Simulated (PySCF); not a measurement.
# Successive ionisation energies of uranium

Calculated with PySCF 2.14, two-component X2C-1e (Gaussian nucleus, no Breit or QED terms), each ion in its own even-tempered basis; GMP2 freezes the deep shells of the larger ions and drops the highest virtual spinors; eV.

| ion | configuration | GHF (screened spin-orbit) | GMP2 (screened spin-orbit) | NIST | kind |
| --- | --- | --- | --- | --- | --- |
| U⁴⁶⁺ | [Kr] 4d10 | 2577.3 | 2577.7 | 2578 ± 4 | theoretical |
| U⁴⁷⁺ | [Kr] 4d9 | 2645.4 | 2645.9 | 2646 ± 4 | theoretical |
| U⁴⁸⁺ | [Kr] 4d8 | 2717.5 | 2717.8 | 2718 ± 4 | theoretical |
| U⁴⁹⁺ | [Kr] 4d7 | 2794.1 | 2793.9 | 2794 ± 4 | theoretical |
| U⁵⁰⁺ | [Kr] 4d6 | 2866.9 | 2866.6 | 2867 ± 4 | theoretical |
| U⁵¹⁺ | [Kr] 4d5 | 2938.0 | 2937.8 | 2938 ± 4 | theoretical |
| U⁵²⁺ | [Kr] 4d4 | 3075.0 | 3075.4 | 3073 ± 4 | theoretical |
| U⁵³⁺ | [Kr] 4d3 | 3148.6 | 3149.1 | 3147 ± 5 | theoretical |
| U⁵⁴⁺ | [Kr] 4d2 | 3228.6 | 3228.5 | 3228 ± 5 | theoretical |
| U⁵⁵⁺ | [Kr] 4d1 | 3302.2 | 3302.1 | 3301 ± 5 | theoretical |
| U⁵⁶⁺ | [Kr] | 3593.4 | 3594.8 | 3602 ± 5 | theoretical |
| U⁵⁷⁺ | [Ar] 3d10 4s2 4p5 | 3663.7 | 3665.2 | 3675 ± 6 | theoretical |
